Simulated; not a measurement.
C2H9AlO: which of these isomers lies lowest?

2 of its isomers, all singlets with charge 0: A = `[CH3][AlH-]([CH3])[OH2+]`; B = `C[O+](C)[AlH3-]`.

Shapes, held fixed at every level: PBE0-D4/def2-TZVP. Flexible molecules stand in one conformer, not always the lowest. Programs: an electronic-structure code.

A:

```xyz
13

C    -1.1530    1.3327   -0.7918
Al   -0.4509   -0.3468   -0.0575
C     1.3228   -0.9798   -0.6520
O     0.0790    0.1540    1.8567
H    -1.5200    1.1904   -1.8145
H    -1.9932    1.7228   -0.2086
H    -0.3904    2.1172   -0.8371
H    -1.5136   -1.4613    0.4220
H     1.2812   -1.3239   -1.6915
H     1.7022   -1.8257   -0.0675
H     2.0828   -0.1894   -0.6278
H    -0.4358   -0.3864    2.4668
H     1.0097   -0.0382    2.0174
```

B:

```xyz
13

C    -0.1259    1.1868   -0.8419
O    -0.3089    0.1644    0.1338
C     0.3921    0.4161    1.3487
Al   -0.3439   -1.7063   -0.5173
H    -0.7170    0.9035   -1.7106
H    -0.4809    2.1373   -0.4377
H     0.9302    1.2627   -1.1157
H     0.0429    1.3583    1.7767
H     1.4686    0.4618    1.1609
H     0.1654   -0.4092    2.0207
H    -1.4043   -1.5266   -1.7008
H    -0.7938   -2.4223    0.8401
H     1.1961   -1.8613   -0.9422
```

Electronic energies in kJ/mol, without zero-point or thermal terms.

```csv
level,kind,B − A
PBE-D4/def2-TZVPP,GGA,+156.4
B3LYP-D4/def2-TZVPP,global hybrid,+144.1
wB97X-V/def2-TZVPP,range-separated hybrid,+141.5
MP2/def2-SVP,perturbation theory,+139.1
CCSD(T)/def2-SVP,coupled cluster or CI,+123.4
CCSD/def2-SVP,coupled cluster or CI,+124.0
CCSD/def2-TZVPP,coupled cluster or CI,+149.1
CCSD(T)/CBS estimate,coupled cluster or CI,+157.2
```

The highest level, CCSD(T)/CBS estimate, puts A lowest of these. All levels agree on that. The B − A difference spans +123.4 to +157.2 kJ/mol over the levels. The CBS estimate extrapolates MP2 from def2-TZVPP and def2-QZVPP and adds CCSD(T) − MP2 in the triple-zeta set, cores frozen.

Timing: 12 of the runs behind this (inputs of 13 atoms) took 2.1 s to 2.3 min of wall time each (median 6.8 s), on 2 to 4 threads of AMD EPYC 7R13 or Arm Neoverse V2, plus one NVIDIA H100 GPU for 2 of the runs. Of these: PBE-D4/def2-TZVPP single point (2 runs), 2.1 to 4 s each on 2 to 4 threads; PBE0-D4/def2-TZVP vibrational analysis (2 runs), 2.2 to 2.3 min each on 2 to 4 threads, plus one NVIDIA H100 GPU for one of the runs. This isn't a like-for-like benchmark. The hosts and some GPUs were shared with other jobs. The program was a development build.
